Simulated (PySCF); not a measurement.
PySCF job for C₄H₁₀N, SMILES CC[N]CC, multiplicity 2, PBE/pcH-1. Geometry: TPSSh-D3(BJ)/def2-SVP. The isomer is the one that the SMILES or the coordinates give; other isomers of the formula were not compared. One conformer was computed; it need not be the lowest.

```python
import numpy as np
from pyscf import gto, scf, dft
from pyscf.prop.hfc import uks as hfc

mol = gto.M(
    atom='''
    C     2.45528481    0.00000000    0.38501216
    C     1.20188875   -0.00000000   -0.48319858
    N    -0.00000000   -0.00000000    0.30952915
    C    -1.20188875    0.00000000   -0.48319858
    C    -2.45528481   -0.00000000    0.38501216
    H     2.47266303    0.88949620    1.03307498
    H     2.47266303   -0.88949620    1.03307498
    H     3.36591061   -0.00000000   -0.23440541
    H     1.20053862    0.88088347   -1.16298906
    H     1.20053862   -0.88088347   -1.16298906
    H    -1.20053862   -0.88088347   -1.16298906
    H    -1.20053862    0.88088347   -1.16298906
    H    -2.47266303    0.88949620    1.03307498
    H    -2.47266303   -0.88949619    1.03307498
    H    -3.36591061    0.00000000   -0.23440541
    ''',
    basis='pcH-1',
    charge=0,
    spin=1,
    max_memory=1600,
    verbose=3,
)
mf = dft.UKS(mol, xc='pbe').density_fit(auxbasis='def2-universal-jkfit')
mf.grids.level = 3
mf.conv_tol = 1e-10
mf.max_cycle = 100
mf.kernel()
fine, coarse = mf.grids, dft.Grids(mol).set(level=1).build(with_non0tab=True)
for _ in range(3):  # follow internal instabilities
    mf.grids = coarse
    mo, _, stable, _ = mf.stability(return_status=True, nroots=4)
    mf.grids = fine
    if stable:
        break
    mf.kernel(mf.make_rdm1(mo, mf.mo_occ))
A = hfc.HFC(mf).make_fcdip(mf.make_rdm1())  # Fermi contact and dipolar terms, MHz
print('atom   A(iso)/MHz   principal dipolar parts/MHz')
for i, a in enumerate(A):
    w = np.linalg.eigvalsh((a + a.T) / 2)
    print(f'{mol.atom_symbol(i):2s}{i + 1:3d} {w.mean():12.2f}', (w - w.mean()).round(2))
```

It prints:

```

WARN: HOMO -0.221738411893716 >= LUMO -0.221738411893719

converged SCF energy = -212.859566016932  <S^2> = 0.75284553  2S+1 = 2.0028435
<class 'pyscf.df.df_jk.DFUKS'> wavefunction is stable in the internal stability analysis
atom   A(iso)/MHz   principal dipolar parts/MHz
C   1        -2.56 [-0.9  -0.84  1.74]
C   2       -29.21 [-3.45 -0.42  3.86]
N   3        24.53 [-41.71 -40.88  82.59]
C   4       -29.21 [-3.45 -0.42  3.86]
C   5        -2.56 [-0.9  -0.84  1.74]
H   6        -1.03 [-3.15 -2.93  6.07]
H   7        -1.03 [-3.15 -2.93  6.07]
H   8        -2.74 [-1.78 -1.61  3.38]
H   9       117.34 [-5.83 -3.64  9.47]
H  10       117.34 [-5.83 -3.64  9.47]
H  11       117.34 [-5.83 -3.64  9.47]
H  12       117.34 [-5.83 -3.64  9.47]
H  13        -1.03 [-3.15 -2.93  6.07]
H  14        -1.03 [-3.15 -2.93  6.07]
H  15        -2.74 [-1.78 -1.61  3.38]
```

The run converged.

Cost: very roughly 7 core-minutes.
